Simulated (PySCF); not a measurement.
An unknown is described by computed data only.

Formula: C7H18Sn.

| Quantity | Value |
| --- | --- |
| UV, first state | lowest singlet excitation: 6.63 eV (187 nm, f = 0.090 summed over 2 states within 0.01 eV) [TDDFT CAM-B3LYP/def2-SVPD] |
| UV, strongest line | among the 10 lowest singlet transitions: S3 at 6.92 eV (179 nm, f = 0.092) [TDDFT CAM-B3LYP/def2-SVPD] |
| Triplet | lowest triplet excitation (Tamm–Dancoff): 6.27 eV [TDA CAM-B3LYP/def2-SVPD] |
| Polarisability | 127.3 au [CAM-B3LYP/def2-SVPD] |
| Dipole | 0.26 D [CAM-B3LYP/def2-SVPD] |
| 1H NMR | chemical shifts (computed TMS as zero) by class: 1.20 (9 H), 0.66 (6 H), -0.04 (3 H) ppm [GIAO B3LYP/pcSseg-1 (def2-TZVP on Sn)] |
| 13C NMR | chemical shifts (computed TMS as zero) by class: 12.7 (3 C), 5.9 (3 C), -16.4 (1 C) ppm [GIAO B3LYP/pcSseg-1 (def2-TZVP on Sn)] |
| Rotational structure | rotational constants A, B, C: 1.176, 1.161, 0.780 GHz [PBE0-D3(BJ)/def2-SVP] |

Gas-phase values; electronic properties from PySCF, density fitting. Levels stand in brackets. One conformer (not necessarily the lowest) at the PBE0-D3(BJ)/def2-SVP geometry, without solvent, vibrations or thermal averaging. Atoms past krypton carry effective core potentials; spin–orbit coupling is left out. NMR classes are plain means over equivalent atoms (diastereotopic ones count apart unless rotation or inversion swaps them), as if these changed places fast.

Question: Propose a structure and show how it fits.

Answer: 7 carbons fall into 3 classes; from least to most shielded: carbon bonded to C and 3 H (12.7 ppm, 3 C), carbon bonded to C, Sn and 2 H (5.9 ppm, 3 C), carbon bonded to Sn and 3 H (-16.4 ppm). Hydrogen classes from least to most shielded: 9 H on 3 like atoms (carbon bonded to C and 3 H) (1.20 ppm), 6 H on 3 like atoms (carbon bonded to C, Sn and 2 H) (0.66 ppm), 3 H on a carbon bonded to Sn and 3 H (-0.04 ppm). By its constants the optimised geometry is a nearly oblate symmetric top. Structure: `C[CH2][Sn]([CH3])([CH2]C)[CH2]C` (SnMeEt3). Computed isomers that give other values at the same levels: `CCC[CH2][Sn]([CH3])([CH3])[CH3]` (rotational constant A: 2.090 GHz; this holds for the one conformer computed); `C[C](C)(C)[Sn]([CH3])([CH3])[CH3]` (rotational constant A: 1.590 GHz; this holds for the one conformer computed). The assignments are read from this structure; whether some other isomer fits the data as well wasn't checked. NMR values of atoms bound to Sn lack the spin–orbit term that these neighbours bring.

Wall times with 26 atoms in the input: B3LYP/pcSseg-1 Sn:def2-TZVP NMR shielding, 2.7 min; TDDFT CAM-B3LYP/def2-SVPD, 6.3 min; PBE0-D3(BJ)/def2-SVP geometry optimisation (3 runs), 8.6 to 18 min each. They ran on one thread of AMD EPYC or Intel Xeon at 2.5 GHz. Each time covers all that its run computed. The hosts were shared with other jobs, which can slow a run.
